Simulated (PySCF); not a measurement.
hydrogen sulfide (H2S), singlet, at a GFN2-xTB geometry; CASSCF(2,3)/6-31G* run with PySCF.

This input is right and runs as meant.

PySCF was given this input:
```python
from pyscf import gto, scf, mcscf
import numpy

mol = gto.M(
    atom='''
S    -0.00035523   -0.00209154    0.10204772
H    -0.03705710    0.97315096   -0.79691824
H     0.04274080   -0.93968637   -0.83584535
''',
    basis='6-31g*',
    verbose=3,
)

mf = scf.RHF(mol)
mf.kernel()
mc = mcscf.CASSCF(mf, 3, 2)
mc.fix_spin_(ss=0.0)
mc.kernel()
occ = numpy.linalg.eigvalsh(mc.fcisolver.make_rdm1(mc.ci, mc.ncas, mc.nelecas))[::-1]
ss = mc.fcisolver.spin_square(mc.ci, mc.ncas, mc.nelecas)[0]
print('natural occupations', occ.round(4), ' <S^2>', round(ss, 4))
```

It converges to -398.67391 Eh.

Edit:
```diff
 mf.kernel()
-mc = mcscf.CASSCF(mf, 3, 2)
+mc = mcscf.CASSCF(mf, 3, 3)
 mc.fix_spin_(ss=0.0)
```

Problem. What happens when this is run?

Solution. The active electrons leave an odd number for the core. The run stops with an error: `AssertionError`.

Edit:
```diff
 mf.kernel()
-mc = mcscf.CASSCF(mf, 3, 2)
+mc = mcscf.CASSCF(mf, 2, 3)
 mc.fix_spin_(ss=0.0)
```

Problem. What does the program do after this edit?

Solution. The numbers of orbitals and electrons are swapped; PySCF takes orbitals first. The run stops with an error: `AssertionError`.
